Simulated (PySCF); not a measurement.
**Trend along the halogens: MZn cations**

PBE0 with double-zeta basis sets in PySCF, for the lowest determinant that a PBE0 search found; no spin–orbit coupling. De refers to high-spin ground-configuration atoms (the charge goes to the atom of lower measured ionisation energy or higher electron affinity, which is not always the lowest computed limit). A positive dipole points towards Zn; it is taken about the centre of mass and depends on that origin.

```tsv
M	basis	charged atom	state (unpaired electrons)	Re (Å)	ωe (cm⁻¹)	De (eV)	μ (D)
F	x2c-SVPall	Zn+	singlet (closed shell)	1.721	714	2.67	5.83
Cl	x2c-SVPall	Zn+	singlet (closed shell)	2.068	456	2.52	5.33
Br	pcseg-1	Zn+	singlet (closed shell)	2.199	344	2.38	7.02
I	def2-SVP	Zn+	singlet (closed shell)	2.386	274	2.23	7.30
At	def2-SVP	At+	singlet (closed shell)	2.476	241	n/a	7.77
```

The shortest bond is that of ZnF⁺ (1.721 Å), the longest that of ZnAt⁺ (2.476 Å).

The rows differ in basis set, which adds steps of its own.

Down a group the atoms grow and get heavier, so bonds lengthen and wavenumbers fall; this series shows no clear exception.

Spin–orbit coupling is left out, which matters for elements this heavy, above all for dissociation energies. For an ion De counts to the pair picked by the measured ionisation energies or electron affinities, which need not be the lowest pair at this level.
